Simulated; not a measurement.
# Strength of the Sn–H bond: SnH(CH3)(NH2) → Sn(CH3)(NH2) + H

Species: SnH(CH3)(NH2), doublet; Sn(CH3)(NH2), singlet; H atom, doublet. 

Shapes, held fixed at every level: PBE0-D4/def2-TZVP. Flexible molecules stand in one conformer, not always the lowest. Programs: an electronic-structure code. The zero-point and thermal change to 298 K, harmonic and unscaled (PBE0-D4/def2-TZVP), is -13.4 kJ/mol.

Task: Estimate ΔH(298 K) of this reaction.

Result: The highest level, CCSD(T)/def2-TZVPP, gives ΔH(298 K) = +146.1 kJ/mol; the levels span +126.1 to +164.4. A fragment pairs its electrons up again, so this isn't a typical strength of such a bond. The column of differences is taken from that level and isn't an error. No measured value is set beside it here. Open shells run unrestricted unless RO is named. For atoms past krypton def2 sets carry core potentials with scalar relativity. Correlated rows may include outer-core shells of Sn, which these sets cover unevenly. Core time is wall time times threads, on shared x86 and Arm servers, and rough.

| level | kind | ΔH(298 K) (kJ/mol) | less CCSD(T)/def2-TZVPP | core time (sum over the molecules) |
| --- | --- | --- | --- | --- |
| SPW92/def2-TZVPP | LDA | +164.4 | +18.3 | 7.6 s |
| r2SCAN-D4/def2-TZVPP | meta-GGA | +155.1 | +9.0 | 23 s |
| B3LYP-D4/def2-TZVPP | global hybrid | +142.6 | -3.5 | 18 s |
| MP2/def2-TZVPP | perturbation theory | +126.1 | -20.0 | – |
| CCSD(T)/def2-SVP | coupled cluster or CI | +136.9 | -9.2 | 34 s |
| CCSD/def2-TZVPP | coupled cluster or CI | +148.1 | +2.0 | – |
| CCSD(T)/def2-TZVPP | coupled cluster or CI | +146.1 | 0.0 | 15 min |

Run times: 18 timed runs behind this (inputs of 8 to 11 atoms) took 1 s to 7 min of wall time each (median 3.8 s), on 2 to 4 threads of Arm Neoverse V2 or Intel Xeon Platinum 8488C (where recorded). Of these: B3LYP-D4/def2-TZVPP single point (3 runs, 8 to 9 atoms), 2.9 to 3.4 s each; CCSD(T)/def2-TZVPP single point (4 runs, 8 to 11 atoms), 16 s to 7 min each. This isn't a like-for-like benchmark. Some hosts were shared with other jobs. The program was a development build.
